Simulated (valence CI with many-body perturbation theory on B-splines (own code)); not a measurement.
Level structure of Rf⁵³⁺

Method: relativistic CI+MBPT: five valence electrons over a frozen Dirac-Fock core [Kr] 4d10, a basis of 7 s, 7 p, 7 d, 7 f, 4 g, 2 h functions for each j, with the one-electron correlation potential Σ1 (screened to all orders), the two-electron term Σ2, the three-electron term Σ3, Breit, model QED; selected single and double excitations, second order for the rest, scaled by the run's own slope (own B-spline code, finite nucleus).

The last digits are not significant, and no measured levels were compared; by estimate large intervals hold to a few tenths of a per cent, small ones and those within an open d or f shell to about a per cent. Among the levels kept, up to 910 cm⁻¹ of a level comes from second order outside the variational space, and about a tenth of that is noise between levels of different J, which matters for small intervals. Only levels of the ground parity were solved; by the run's estimate the other parity begins above the list, which can be wrong where configurations are misplaced. The start configuration was taken from a lighter ion of the sequence.

Levels 91 to 135 of 193, with energies above the lowest level, (4f5/2^5) J=5/2. "Leading %" is the weight of the configuration and term that name the level; weights of strongly mixed levels are sums over their largest components and can fall short. In the jj column 3d3/2^4 stands for four electrons in 3d with j = 3/2. Lifetimes count E1, E2, E3, M1 and M2 decay at the calculated energies, and are blank where another channel may lead or the interval is too uncertain; long ones can be off by a factor of two.

```tsv
No.	Configuration	Term	J	E (cm⁻¹)	Leading %	Second component	Lifetime	g	Leading jj
91	4f5	2H°	11/2	734760	38	24 % 4f5 4I°	3.33 μs	1.036	4f5/2^2 4f7/2^3 (95 %)
92	4f5	2O°	23/2	735500	100		14.1 μs	1.035	4f5/2^2 4f7/2^3 (100 %)
93	4f5	2D°	3/2	737720	28	24 % 4f5 6P°	2.00 μs	1.407	4f5/2^2 4f7/2^3 (93 %)
94	4f5	2L°	15/2	739650	41	38 % 4f5 4I°	3.14 μs	1.048	4f5/2^2 4f7/2^3 (97 %)
95	4f5	4F°	5/2	739770	26	16 % 4f5 4G°	2.48 μs	1.088	4f5/2^2 4f7/2^3 (91 %)
96	4f5	2H°	9/2	749890	27	27 % 4f5 2G°		1.065	4f5/2^2 4f7/2^3 (84 %)
97	4f5	4I°	13/2	751120	52	21 % 4f5 2I°		1.071	4f5/2^2 4f7/2^3 (95 %)
98	4f5	2F°	7/2	754680	40	21 % 4f5 4F°		1.072	4f5/2^2 4f7/2^3 (94 %)
99	4f5	4G°	5/2	756380	23	20 % 4f5 2D°	2.35 μs	1.078	4f5/2^2 4f7/2^3 (87 %)
100	4f5	2P°	3/2	764940	33	30 % 4f5 4F°		1.034	4f5/2^2 4f7/2^3 (81 %)
101	4f5	2L°	17/2	766080	87	6 % 4f5 4L°		1.047	4f5/2^2 4f7/2^3 (96 %)
102	4f5	2H°	11/2	766880	36	26 % 4f5 2I°	3.32 μs	1.032	4f5/2^2 4f7/2^3 (92 %)
103	4f5	4I°	9/2	766900	36	18 % 4f5 4G°	2.36 μs	0.971	4f5/2^2 4f7/2^3 (85 %)
104	4f5	2G°	7/2	768230	44	22 % 4f5 2F°		1.007	4f5/2^2 4f7/2^3 (86 %)
105	4f5	4H°	13/2	770830	40	26 % 4f5 4K°		1.090	4f5/2^2 4f7/2^3 (96 %)
106	4f5	2I°	11/2	772930	44	16 % 4f5 2H°		1.018	4f5/2^2 4f7/2^3 (96 %)
107	4f5	2D°	3/2	773650	42	23 % 4f5 4F°		0.886	4f5/2^3 4f7/2^2 (53 %)
108	4f5	2F°	5/2	779650	32	27 % 4f5 2D°		1.040	4f5/2^2 4f7/2^3 (66 %)
109	4f5	2K°	15/2	785820	53	27 % 4f5 4K°		1.066	4f5/2^2 4f7/2^3 (94 %)
110	4f5	2H°	9/2	788080	26	25 % 4f5 4G°	3.46 μs	1.035	4f5/2^2 4f7/2^3 (91 %)
111	4f5	4G°	7/2	796340	35	32 % 4f5 4D°	2.49 μs	1.171	4f5/2^2 4f7/2^3 (94 %)
112	4f5	2K°	13/2	804560	30	24 % 4f5 2I°	2.51 μs	1.036	4f5/2^2 4f7/2^3 (95 %)
113	4f5	4H°	7/2	806770	27	20 % 4f5 2F°	2.19 μs	1.130	4f5/2^2 4f7/2^3 (89 %)
114	4f5	2I°	11/2	807530	42	20 % 4f5 4G°		1.048	4f5/2^2 4f7/2^3 (91 %)
115	4f5	2M°	17/2	809710	51	44 % 4f5 4K°		1.044	4f5/2^2 4f7/2^3 (96 %)
116	4f5	2F°	5/2	810420	58	16 % 4f5 2D°		0.954	4f5/2^2 4f7/2^3 (66 %)
117	4f5	2H°	9/2	813080	48	20 % 4f5 4G°		1.001	4f5/2^2 4f7/2^3 (88 %)
118	4f5	2I°	13/2	820250	43	36 % 4f5 2K°		1.042	4f5/2^2 4f7/2^3 (95 %)
119	4f5	2P°	1/2	821110	60	26 % 4f5 4P°		1.070	4f5/2^2 4f7/2^3 (97 %)
120	4f5	2M°	19/2	828720	94	4 % 4f5 2N°		1.041	4f5/2^2 4f7/2^3 (98 %)
121	4f5	2F°	5/2	830700	50	12 % 4f5 4G°	3.01 μs	1.023	4f5/2^2 4f7/2^3 (76 %)
122	4f5	2K°	15/2	832150	72	21 % 4f5 4K°		1.063	4f5/2^2 4f7/2^3 (93 %)
123	4f5	4H°	11/2	842310	39	34 % 4f5 2H°		1.070	4f5/2^2 4f7/2^3 (95 %)
124	4f5	4F°	9/2	842910	37	28 % 4f5 4H°	2.72 μs	1.123	4f5/2^2 4f7/2^3 (96 %)
125	4f5	4F°	3/2	843440	50	32 % 4f5 4D°	2.01 μs	0.859	4f5/2^2 4f7/2^3 (98 %)
126	4f5	2H°	9/2	853270	41	25 % 4f5 4F°		1.051	4f5/2^2 4f7/2^3 (84 %)
127	4f5	4D°	1/2	859670	43	42 % 4f5 2P°	2.57 μs	0.640	4f5/2^2 4f7/2^3 (84 %)
128	4f5	2F°	7/2	868360	46	34 % 4f5 2G°		1.042	4f5/2^2 4f7/2^3 (86 %)
129	4f5	4I°	11/2	868580	46	24 % 4f5 2H°	2.69 μs	1.013	4f5/2^2 4f7/2^3 (93 %)
130	4f5	2D°	3/2	869260	59	13 % 4f5 2P°	3.33 μs	1.041	4f5/2^2 4f7/2^3 (77 %)
131	4f5	4D°	5/2	870220	32	21 % 4f5 4F°	1.92 μs	1.155	4f5/2^2 4f7/2^3 (81 %)
132	4f5	4I°	15/2	870230	39	38 % 4f5 2L°	2.21 μs	1.085	4f5/2^2 4f7/2^3 (68 %)
133	4f5	2K°	13/2	875720	42	36 % 4f5 2I°		1.026	4f5/2^2 4f7/2^3 (88 %)
134	4f5	2G°	7/2	889480	43	18 % 4f5 4F°		0.983	4f5/2^2 4f7/2^3 (96 %)
135	4f5	4F°	3/2	893210	44	18 % 4f5 4D°	3.21 μs	0.982	4f5/2^2 4f7/2^3 (94 %)
```

Where two levels of one J and parity lie close, their mixing, g and order are uncertain.

Cost: the calculation behind this needed 5.7 min (wall time) on one thread of Intel Xeon at 2.3 GHz. The host was shared with other jobs, which can slow a run.
